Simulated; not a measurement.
Input:

Input:
```yaml
crystal:
  periodic: [false, false, false]
  atoms:
    - {symbol: Ta, position_ang: [-0.00646780, 0.00017854, -0.00369234]}
    - {symbol: H, position_ang: [1.26892633, -0.24869533, 1.18095045]}
    - {symbol: H, position_ang: [-1.27610886, 0.99014706, 0.70275224]}
    - {symbol: H, position_ang: [-0.67238969, -1.55712851, -0.47508078]}
    - {symbol: H, position_ang: [0.65652272, 0.81194207, -1.41487718]}
basis:
  gaussian:
    orbitals: def2-TZVP
hamiltonian:
  xc: b3lyp
  dispersion: d3bj
magnetization: {spin_polarized: true, initial_magnetization: 1}
relax: {f_tol: 0.002, max_steps: 150}
```

Task: Which total energy does the run end on?

Result: -59.32701 Eh (B3LYP-D3(BJ)/def2-TZVP). The basis has 64 functions.

The spin state was set by rule; other spins were not relaxed.
